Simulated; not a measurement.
`CC(C)[Si]N` + H₂ → `CC(C)[SiH]` + NH₃  (hydrogenolysis of the Si–N bond)

Calculated with an electronic-structure code (gas phase, PBE0-D4/def2-TZVP geometries, no zero-point term in ΔE). CBS: MP2 limit from def2 TZ/QZ plus the TZ coupled-cluster correction, frozen cores. This one scheme is used for every species. DFT in def2-TZVPP. B3LYP here is the variant with VWN-RPA as its local correlation; programs differ in this. Each species was taken in one conformer, which may not be the lowest.

(1) Is it downhill or uphill in electronic energy at CCSD(T)/CBS, and by how much? (Estimate.)

(2) What do these levels give: LDA (SPW92), PBE-D4, B97M-V, B3LYP-D4, r2SCANh-D4, ωB97X-V, B3LYP, CAM-B3LYP, CCSD/def2-SVP, HF/def2-TZVPP, HF/def2-QZVPP, MP2/def2-QZVPP? (Best estimate.)

(3) What do rigid-rotor, harmonic-oscillator terms from PBE0-D4/def2-TZVP frequencies (298.15 K, 1 bar) make of the CCSD(T)/CBS value? (Best estimate.)

Largest T1 diagnostic among the species: 0.012.

Results:

(1) The calculation gave: Uphill: ΔE = +103.7 kJ/mol.

(2) The calculation gave: LDA (SPW92) 92.3, PBE-D4 94.6, B97M-V 93.5, B3LYP-D4 106.4, r2SCANh-D4 99.5, ωB97X-V 99.8, B3LYP 98.0, CAM-B3LYP 100.9, CCSD/def2-SVP 100.0, HF/def2-TZVPP 97.3, HF/def2-QZVPP 97.9, MP2/def2-QZVPP 107.6 kJ/mol.

(3) Computed: ΔZPE = +11.5 kJ/mol, ΔH = +112.3 kJ/mol, ΔS = 21 J/(mol·K), ΔG = +105.9 kJ/mol. Modes under 50 cm⁻¹ make the entropy rough.

From r2SCAN to r2SCAN0 (25 % exact exchange), in def2-TZVPP and without D4, ΔE moves by −3.4 kJ/mol. The D4 term adds +8.3 kJ/mol with B3LYP and +4.7 kJ/mol with PBE0; it sums over pairs of atoms, weighted by their polarisabilities, and B3LYP, whose exchange is more repulsive, gets the larger term. In def2-TZVPP, CCSD(T) changes the Hartree–Fock value by +3.7 kJ/mol (the triples alone add +2.1 kJ/mol) and MP2 changes it by +8.5 kJ/mol.

Wall times of runs on species here (2 to 14 atoms): PBE0-D4/def2-TZVPP single point (4 runs), 0.05 to 4.6 s each; CCSD(T)/def2-SVP single point (4 runs), 0.1 to 7.5 s each; r2SCANh-D4/def2-TZVPP single point (4 runs), 0.2 to 8 s each; B97M-V/def2-TZVPP single point (4 runs), 0.15 to 16 s each; MP2/def2-QZVPP single point (2 runs), 40 to 51 s each; CCSD(T)/def2-TZVPP single point (4 runs), 0.1 s to 10 min each. They ran on 2 to 4 threads of AMD EPYC 7R13 or Arm Neoverse V2 (where recorded). Some hosts were shared with other jobs. The program was a development build.
